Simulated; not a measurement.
def2 core potentials replace the inner electrons of In.

Species: In15P15H36 rod of 6 cages (charge 0, multiplicity 1).

Level of theory: PBE-D3(BJ)/def2-SVP. No frequencies were computed at this level.

Input:
```yaml
crystal:
  periodic: [false, false, false]
  atoms:
    - { symbol: In, position_ang: [-0.7276, 2.2074, -0.7031] }
    - { symbol: P, position_ang: [-2.1951, 0.7399, 0.7644] }
    - { symbol: P, position_ang: [0.7399, 0.7399, -2.1706] }
    - { symbol: P, position_ang: [0.7399, 3.6749, 0.7644] }
    - { symbol: In, position_ang: [-3.6626, -0.7276, -0.7031] }
    - { symbol: In, position_ang: [-0.7276, -0.7276, -3.6381] }
    - { symbol: In, position_ang: [-0.7276, -0.7276, 2.2319] }
    - { symbol: In, position_ang: [2.2074, -0.7276, -0.7031] }
    - { symbol: In, position_ang: [2.2074, 2.2074, -3.6381] }
    - { symbol: In, position_ang: [2.2074, 2.2074, 2.2319] }
    - { symbol: In, position_ang: [2.2074, 5.1424, -0.7031] }
    - { symbol: P, position_ang: [-2.1951, -2.1951, -2.1706] }
    - { symbol: P, position_ang: [0.7399, -2.1951, 0.7644] }
    - { symbol: P, position_ang: [0.7399, 0.7399, 3.6994] }
    - { symbol: P, position_ang: [3.6749, 0.7399, 0.7644] }
    - { symbol: P, position_ang: [3.6749, 3.6749, -2.1706] }
    - { symbol: In, position_ang: [-0.7276, -3.6626, -0.7031] }
    - { symbol: In, position_ang: [5.1424, 2.2074, -0.7031] }
    - { symbol: P, position_ang: [-5.1301, -2.1951, 0.7644] }
    - { symbol: P, position_ang: [-2.1951, -2.1951, 3.6994] }
    - { symbol: P, position_ang: [3.6749, 3.6749, 3.6994] }
    - { symbol: P, position_ang: [3.6749, 6.6099, 0.7644] }
    - { symbol: In, position_ang: [-3.6626, -3.6626, -3.6381] }
    - { symbol: In, position_ang: [-3.6626, -3.6626, 2.2319] }
    - { symbol: In, position_ang: [5.1424, 5.1424, 2.2319] }
    - { symbol: P, position_ang: [-2.1951, -5.1301, 0.7644] }
    - { symbol: P, position_ang: [6.6099, 3.6749, 0.7644] }
    - { symbol: In, position_ang: [-6.5976, -3.6626, -0.7031] }
    - { symbol: P, position_ang: [-5.1301, -5.1301, -2.1706] }
    - { symbol: In, position_ang: [-3.6626, -6.5976, -0.7031] }
    - { symbol: H, position_ang: [-1.7495, 3.2293, -1.725] }
    - { symbol: H, position_ang: [-3.015, 1.5597, 1.5842] }
    - { symbol: H, position_ang: [-0.08, 4.4947, 1.5842] }
    - { symbol: H, position_ang: [-4.6845, 0.2943, -1.725] }
    - { symbol: H, position_ang: [0.2943, -1.7495, -4.66] }
    - { symbol: H, position_ang: [-1.7495, 0.2943, -4.66] }
    - { symbol: H, position_ang: [3.2293, -1.7495, -1.725] }
    - { symbol: H, position_ang: [3.2293, 1.1855, -4.66] }
    - { symbol: H, position_ang: [1.1855, 3.2293, -4.66] }
    - { symbol: H, position_ang: [1.1855, 6.1643, -1.725] }
    - { symbol: H, position_ang: [1.5597, -3.015, 1.5842] }
    - { symbol: H, position_ang: [-0.08, 1.5597, 4.5192] }
    - { symbol: H, position_ang: [1.5597, -0.08, 4.5192] }
    - { symbol: H, position_ang: [4.4947, -0.08, 1.5842] }
    - { symbol: H, position_ang: [4.4947, 4.4947, -2.9905] }
    - { symbol: H, position_ang: [0.2943, -4.6845, -1.725] }
    - { symbol: H, position_ang: [6.1643, 1.1855, -1.725] }
    - { symbol: H, position_ang: [-5.95, -1.3753, 1.5842] }
    - { symbol: H, position_ang: [-3.015, -1.3753, 4.5192] }
    - { symbol: H, position_ang: [-1.3753, -3.015, 4.5192] }
    - { symbol: H, position_ang: [2.855, 4.4947, 4.5192] }
    - { symbol: H, position_ang: [4.4947, 2.855, 4.5192] }
    - { symbol: H, position_ang: [2.855, 7.4297, 1.5842] }
    - { symbol: H, position_ang: [4.4947, 7.4297, -0.0555] }
    - { symbol: H, position_ang: [-2.6407, -4.6845, -4.66] }
    - { symbol: H, position_ang: [-4.6845, -2.6407, -4.66] }
    - { symbol: H, position_ang: [-4.6845, -4.6845, 3.2538] }
    - { symbol: H, position_ang: [6.1643, 6.1643, 3.2538] }
    - { symbol: H, position_ang: [-1.3753, -5.95, 1.5842] }
    - { symbol: H, position_ang: [7.4297, 2.855, 1.5842] }
    - { symbol: H, position_ang: [7.4297, 4.4947, -0.0555] }
    - { symbol: H, position_ang: [-7.6195, -2.6407, -1.725] }
    - { symbol: H, position_ang: [-7.6195, -4.6845, 0.3188] }
    - { symbol: H, position_ang: [-5.95, -5.95, -2.9905] }
    - { symbol: H, position_ang: [-2.6407, -7.6195, -1.725] }
    - { symbol: H, position_ang: [-4.6845, -7.6195, 0.3188] }
basis:
  gaussian: { orbitals: def2-svp }
hamiltonian:
  xc: pbe
  dispersion: d3bj
relax:
  max_steps: 150
  f_tol: 0.02
scf:
  lower_state_search: "off"
```

Output:

```
[...]
these checks for a lower state are left out or cut short: stability, starts, cluster_reference, orbital_swaps, neighbouring_geometries, increment
9933 factors; their error is unknown
mean field evaluation 32: about -217430.2852 eV, gradient 1.4e-1 eV
mean field -217430.17262945 eV, -7990.4114646680 hartree, gradient 2.7e-6 eV, S^2 0.000000; 0 other end points of the search recorded, 0 dependent functions left out
reference -217430.17280767 eV, -7990.4114712175 hartree; 288, 288 occupied and 552, 552 virtual orbitals, 9933 factors
relax step   4: F+E_penalty+E_count = -217434.96179312 eV  Δ(F+E_penalty+E_count) = -8.866e-2 eV  max|allowed force component| = 8.368e-2 eV/Å  Δτ_max = 0.1466 Å  (20 SCF iters, accepted)
these checks for a lower state are left out or cut short: stability, starts, cluster_reference, orbital_swaps, neighbouring_geometries, increment
9933 factors; their error is unknown
mean field -217430.15492031 eV, -7990.4108138692 hartree, gradient 2.2e-6 eV, S^2 0.000000; 0 other end points of the search recorded, 0 dependent functions left out
reference -217430.15509913 eV, -7990.4108204407 hartree; 288, 288 occupied and 552, 552 virtual orbitals, 9933 factors
relax step   5: F+E_penalty+E_count = -217434.95833319 eV  Δ(F+E_penalty+E_count) = +3.460e-3 eV  max|allowed force component| = 1.826e-1 eV/Å  Δτ_max = 0.2000 Å  (21 SCF iters, rejected (line search))
these checks for a lower state are left out or cut short: stability, starts, cluster_reference, orbital_swaps, neighbouring_geometries, increment
9933 factors; their error is unknown
mean field -217430.19931764 eV, -7990.4124454409 hartree, gradient 1.1e-6 eV, S^2 0.000000; 0 other end points of the search recorded, 0 dependent functions left out
reference -217430.19949611 eV, -7990.4124519995 hartree; 288, 288 occupied and 552, 552 virtual orbitals, 9933 factors
relax step   6: F+E_penalty+E_count = -217434.98693370 eV  Δ(F+E_penalty+E_count) = -2.514e-2 eV  max|allowed force component| = 2.755e-2 eV/Å  Δτ_max = 0.0965 Å  (21 SCF iters, accepted)
these checks for a lower state are left out or cut short: stability, starts, cluster_reference, orbital_swaps, neighbouring_geometries, increment
9933 factors; their error is unknown
mean field -217430.21517932 eV, -7990.4130283466 hartree, gradient 9.7e-7 eV, S^2 0.000000; 0 other end points of the search recorded, 0 dependent functions left out
reference -217430.21535819 eV, -7990.4130349202 hartree; 288, 288 occupied and 552, 552 virtual orbitals, 9933 factors
relax step   7: F+E_penalty+E_count = -217434.99813742 eV  Δ(F+E_penalty+E_count) = -1.120e-2 eV  max|allowed force component| = 2.286e-2 eV/Å  Δτ_max = 0.0959 Å  (21 SCF iters, accepted)
these checks for a lower state are left out or cut short: stability, starts, cluster_reference, orbital_swaps, neighbouring_geometries, increment
9933 factors; their error is unknown
mean field evaluation 64: about -217430.3251 eV, gradient 9.3e-2 eV
mean field -217430.21161300 eV, -7990.4128972869 hartree, gradient 1.7e-6 eV, S^2 0.000000; 0 other end points of the search recorded, 0 dependent functions left out
reference -217430.21179181 eV, -7990.4129038582 hartree; 288, 288 occupied and 552, 552 virtual orbitals, 9933 factors
relax step   8: F+E_penalty+E_count = -217434.98879090 eV  Δ(F+E_penalty+E_count) = +9.347e-3 eV  max|allowed force component| = 1.681e-1 eV/Å  Δτ_max = 0.0606 Å  (20 SCF iters, rejected (line search))
these checks for a lower state are left out or cut short: stability, starts, cluster_reference, orbital_swaps, neighbouring_geometries, increment
9933 factors; their error is unknown
mean field -217430.22252029 eV, -7990.4132981225 hartree, gradient 2.1e-6 eV, S^2 0.000000; 0 other end points of the search recorded, 0 dependent functions left out
reference -217430.22269921 eV, -7990.4133046976 hartree; 288, 288 occupied and 552, 552 virtual orbitals, 9933 factors
relax step   9: F+E_penalty+E_count = -217435.00236379 eV  Δ(F+E_penalty+E_count) = -4.226e-3 eV  max|allowed force component| = 9.002e-3 eV/Å  Δτ_max = 0.0291 Å  (21 SCF iters, accepted)
these checks for a lower state are left out or cut short: stability, starts, cluster_reference, orbital_swaps, neighbouring_geometries, increment
9933 factors; their error is unknown
mean field -217430.23129112 eV, -7990.4136204444 hartree, gradient 9.7e-7 eV, S^2 0.000000; 0 other end points of the search recorded, 0 dependent functions left out
reference -217430.23147026 eV, -7990.4136270279 hartree; 288, 288 occupied and 552, 552 virtual orbitals, 9933 factors
relax step  10: F+E_penalty+E_count = -217435.00666402 eV  Δ(F+E_penalty+E_count) = -4.300e-3 eV  max|allowed force component| = 2.797e-2 eV/Å  Δτ_max = 0.0732 Å  (21 SCF iters, accepted)
these checks for a lower state are left out or cut short: stability, starts, cluster_reference, orbital_swaps, neighbouring_geometries, increment
9933 factors; their error is unknown
mean field -217430.23531368 eV, -7990.4137682709 hartree, gradient 2.6e-6 eV, S^2 0.000000; 0 other end points of the search recorded, 0 dependent functions left out
reference -217430.23549290 eV, -7990.4137748573 hartree; 288, 288 occupied and 552, 552 virtual orbitals, 9933 factors
relax step  11: F+E_penalty+E_count = -217435.00773984 eV  Δ(F+E_penalty+E_count) = -1.076e-3 eV  max|allowed force component| = 2.848e-2 eV/Å  Δτ_max = 0.0490 Å  (21 SCF iters, accepted)
these checks for a lower state are left out or cut short: stability, starts, cluster_reference, orbital_swaps, neighbouring_geometries, increment
9933 factors; their error is unknown
mean field evaluation 96: about -217430.3492 eV, gradient 3.6e-3 eV
mean field -217430.23490573 eV, -7990.4137532790 hartree, gradient 2.6e-6 eV, S^2 0.000000; 0 other end points of the search recorded, 0 dependent functions left out
reference -217430.23508497 eV, -7990.4137598660 hartree; 288, 288 occupied and 552, 552 virtual orbitals, 9933 factors
relax step  12: F+E_penalty+E_count = -217435.00942538 eV  Δ(F+E_penalty+E_count) = -1.686e-3 eV  max|allowed force component| = 1.361e-2 eV/Å  Δτ_max = 0.0201 Å  (21 SCF iters, accepted)
these checks for a lower state are left out or cut short: stability, starts, cluster_reference, orbital_swaps, neighbouring_geometries, increment
9933 factors; their error is unknown
mean field -217430.23322724 eV, -7990.4136915958 hartree, gradient 2.9e-6 eV, S^2 0.000000; 0 other end points of the search recorded, 0 dependent functions left out
reference -217430.23340643 eV, -7990.4136981808 hartree; 288, 288 occupied and 552, 552 virtual orbitals, 9933 factors
relax step  13: F+E_penalty+E_count = -217435.01032830 eV  Δ(F+E_penalty+E_count) = -9.029e-4 eV  max|allowed force component| = 9.131e-3 eV/Å  Δτ_max = 0.0219 Å  (21 SCF iters, accepted)
Total energy: -217435.01050749 eV, -7990.5892534067 hartree
Atom 0 at    -0.854156     2.218264    -1.000714 Å, force     0.007007     0.000759    -0.004903 eV/Å
Atom 1 at    -2.244613     0.696054     0.556566 Å, force    -0.000502    -0.000887    -0.000970 eV/Å
Atom 2 at     0.757794     0.757794    -2.278097 Å, force    -0.004045    -0.004045     0.000577 eV/Å
Atom 3 at     0.777714     3.700847     0.601277 Å, force    -0.006404     0.003814     0.004682 eV/Å
Atom 4 at    -3.917019    -0.869204    -0.900433 Å, force    -0.000181     0.000538    -0.003352 eV/Å
Atom 5 at    -0.816217    -0.816217    -3.835056 Å, force     0.000298     0.000298    -0.000830 eV/Å
Atom 6 at    -0.812522    -0.812522     1.965299 Å, force    -0.003506    -0.003506     0.000051 eV/Å
Atom 7 at     2.218264    -0.854156    -1.000714 Å, force     0.000759     0.007007    -0.004903 eV/Å
Atom 8 at     2.163377     2.163378    -3.929829 Å, force     0.001054     0.001054     0.002805 eV/Å
Atom 9 at     2.272924     2.272924     2.043821 Å, force    -0.003650    -0.003650    -0.002967 eV/Å
Atom 10 at     2.203731     5.280913    -0.844390 Å, force     0.003718    -0.001554     0.001388 eV/Å
Atom 11 at    -2.248540    -2.248540    -2.206121 Å, force     0.002995     0.002995     0.007464 eV/Å
Atom 12 at     0.696055    -2.244613     0.556566 Å, force    -0.000887    -0.000502    -0.000970 eV/Å
Atom 13 at     0.753663     0.753663     3.481362 Å, force     0.003285     0.003285     0.000407 eV/Å
Atom 14 at     3.700847     0.777714     0.601277 Å, force     0.003814    -0.006404     0.004682 eV/Å
Atom 15 at     3.657513     3.657513    -2.159039 Å, force     0.002745     0.002745    -0.008115 eV/Å
Atom 16 at    -0.869204    -3.917019    -0.900433 Å, force     0.000538    -0.000181    -0.003352 eV/Å
Atom 17 at     5.280913     2.203731    -0.844390 Å, force    -0.001554     0.003718     0.001388 eV/Å
Atom 18 at    -5.213732    -2.386275     0.733645 Å, force    -0.000870     0.003410    -0.000773 eV/Å
Atom 19 at    -2.241648    -2.241648     3.539322 Å, force     0.000119     0.000119     0.008791 eV/Å
Atom 20 at     3.753013     3.753013     3.657387 Å, force    -0.000510    -0.000510     0.003781 eV/Å
Atom 21 at     3.813846     6.542925     0.941568 Å, force    -0.009131     0.006724     0.001311 eV/Å
Atom 22 at    -3.768306    -3.768306    -3.786116 Å, force    -0.000455    -0.000455    -0.000152 eV/Å
Atom 23 at    -3.965372    -3.965372     2.283095 Å, force    -0.003546    -0.003546     0.000309 eV/Å
Atom 24 at     5.456324     5.456324     2.623275 Å, force     0.005140     0.005140    -0.004111 eV/Å
Atom 25 at    -2.386275    -5.213732     0.733645 Å, force     0.003410    -0.000870    -0.000773 eV/Å
Atom 26 at     6.542925     3.813846     0.941568 Å, force     0.006724    -0.009131     0.001311 eV/Å
Atom 27 at    -6.974235    -3.869015    -0.659077 Å, force     0.001370     0.003741     0.002877 eV/Å
Atom 28 at    -5.120089    -5.120089    -1.986128 Å, force    -0.002260    -0.002260     0.002171 eV/Å
Atom 29 at    -3.869015    -6.974235    -0.659077 Å, force     0.003741     0.001370     0.002877 eV/Å
Atom 30 at    -1.766381     3.476023    -1.781263 Å, force    -0.000522     0.000646     0.000774 eV/Å
Atom 31 at    -2.911250     1.542432     1.506697 Å, force     0.003336    -0.005293    -0.001671 eV/Å
Atom 32 at     0.087386     4.543234     1.537667 Å, force     0.001377    -0.003543    -0.003892 eV/Å
Atom 33 at    -4.924791     0.313746    -1.684218 Å, force     0.000244     0.001312     0.000225 eV/Å
Atom 34 at     0.374392    -1.841523    -4.592893 Å, force     0.000639     0.002220    -0.000558 eV/Å
Atom 35 at    -1.841523     0.374392    -4.592894 Å, force     0.002220     0.000639    -0.000558 eV/Å
Atom 36 at     3.476023    -1.766382    -1.781263 Å, force     0.000646    -0.000522     0.000774 eV/Å
Atom 37 at     3.432989     1.209272    -4.640515 Å, force    -0.000177    -0.000386    -0.000250 eV/Å
Atom 38 at     1.209272     3.432989    -4.640516 Å, force    -0.000387    -0.000177    -0.000250 eV/Å
Atom 39 at     1.417104     6.620427    -1.615446 Å, force     0.000136    -0.001455     0.001099 eV/Å
Atom 40 at     1.542432    -2.911250     1.506697 Å, force    -0.005293     0.003336    -0.001671 eV/Å
Atom 41 at     0.049569     1.581559     4.413521 Å, force     0.000055    -0.000178     0.000691 eV/Å
Atom 42 at     1.581559     0.049569     4.413521 Å, force    -0.000178     0.000055     0.000691 eV/Å
Atom 43 at     4.543234     0.087386     1.537667 Å, force    -0.003543     0.001377    -0.003892 eV/Å
Atom 44 at     4.531165     4.531165    -2.890909 Å, force    -0.002084    -0.002084     0.003163 eV/Å
Atom 45 at     0.313746    -4.924791    -1.684218 Å, force     0.001312     0.000244     0.000225 eV/Å
Atom 46 at     6.620427     1.417104    -1.615446 Å, force    -0.001455     0.000136     0.001099 eV/Å
Atom 47 at    -5.944692    -1.513175     1.606678 Å, force     0.002970     0.000106     0.000070 eV/Å
Atom 48 at    -2.834236    -1.311611     4.455377 Å, force     0.001682    -0.001812    -0.002598 eV/Å
Atom 49 at    -1.311611    -2.834236     4.455377 Å, force    -0.001812     0.001682    -0.002598 eV/Å
Atom 50 at     2.918742     4.444594     4.592767 Å, force     0.003669    -0.000843    -0.004131 eV/Å
Atom 51 at     4.444594     2.918742     4.592767 Å, force    -0.000843     0.003669    -0.004131 eV/Å
Atom 52 at     3.068153     7.502500     1.700941 Å, force    -0.002709    -0.001068    -0.002953 eV/Å
Atom 53 at     4.629660     7.487067     0.236673 Å, force     0.001290    -0.004904     0.006350 eV/Å
Atom 54 at    -2.656501    -4.860676    -4.574379 Å, force    -0.001276     0.000682    -0.000001 eV/Å
Atom 55 at    -4.860676    -2.656502    -4.574380 Å, force     0.000682    -0.001276    -0.000001 eV/Å
Atom 56 at    -4.736892    -4.736892     3.635150 Å, force     0.000385     0.000385    -0.001541 eV/Å
Atom 57 at     6.394389     6.394389     3.732062 Å, force    -0.001072    -0.001072     0.000858 eV/Å
Atom 58 at    -1.513174    -5.944692     1.606678 Å, force     0.000106     0.002970     0.000070 eV/Å
Atom 59 at     7.502500     3.068153     1.700941 Å, force    -0.001068    -0.002709    -0.002953 eV/Å
Atom 60 at     7.487067     4.629660     0.236673 Å, force    -0.004904     0.001290     0.006350 eV/Å
Atom 61 at    -7.811361    -2.709715    -1.659197 Å, force    -0.000751    -0.003133    -0.000016 eV/Å
Atom 62 at    -7.707838    -4.902486     0.544522 Å, force     0.001419    -0.000118     0.000948 eV/Å
Atom 63 at    -5.938331    -5.938331    -2.838722 Å, force    -0.000058    -0.000058    -0.001353 eV/Å
Atom 64 at    -2.709715    -7.811361    -1.659197 Å, force    -0.003133    -0.000751    -0.000016 eV/Å
Atom 65 at    -4.902486    -7.707838     0.544522 Å, force    -0.000118     0.001419     0.000948 eV/Å
Dipole moment:     4.218672     4.218672     3.996711 e Å
Checks for a lower state left out: stability, starts, cluster_reference, orbital_swaps, neighbouring_geometries, increment
```

Cost: roughly 50 core-minutes.
